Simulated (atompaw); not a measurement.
PBE PAW (atompaw) dataset for zirconium, scalar-relativistic all-electron reference.

- Element: Zr (Z = 40)
- Generator: atompaw 4.2.0.5
- Type: PAW
- Functional: PBE
- Relativity: scalar-relativistic
- Frozen core: [Kr]
- Valence charge: 4
- Reference configuration: 4d2 5s2 5p0
- Partial waves: 5s (bound): rc 3.00 bohr; 5s channel at 0.6 Ry: rc 2.30 bohr; 5p (bound, empty): rc 3.00 bohr; 5p channel at 1.95 Ry: rc 3.00 bohr; 4d (bound): rc 3.00 bohr; 4d channel at 2.45 Ry: rc 3.00 bohr
- Local potential: troulliermartins scheme with l = 3 at 0 Ry, radius 2.45 bohr
- Core correction: smooth core density matched at 2.75 bohr
- Augmentation charge: besselshape compensation charge, radius 2.80 bohr; PAW radius 3.00 bohr; waves and projectors: custom rrkj vanderbiltortho

Task: Estimate the cutoffs (Ry, on a coarse ladder) from which the occupation-weighted sum of valence levels, in a spherical-Bessel basis at the reference potential, stays within 10 and 1 mRy of its value at 400 Ry.

Result: 10 Ry and 12 Ry.

Task: What does a ghost test show?

Result: Ghost states, extra bound levels that the all-electron valence spectrum of the same l lacks: s at -18.3 eV, p at -12.9 eV. A true bound ghost makes a file unfit for plane-wave use.

Task: Is the overlap operator S = 1 + Σ q|β⟩⟨β| positive definite (Bessel basis up to 400 Ry)?

Result: Yes: its lowest eigenvalue is 0.07 (s channel).

Task: Which valence shell sets the plane-wave cutoff?

Result: 4d: its level needs 12 Ry to come within 1 mRy, against 6 Ry for 5s.

The atompaw run behind this took 4.7 s on one thread (processor not recorded).
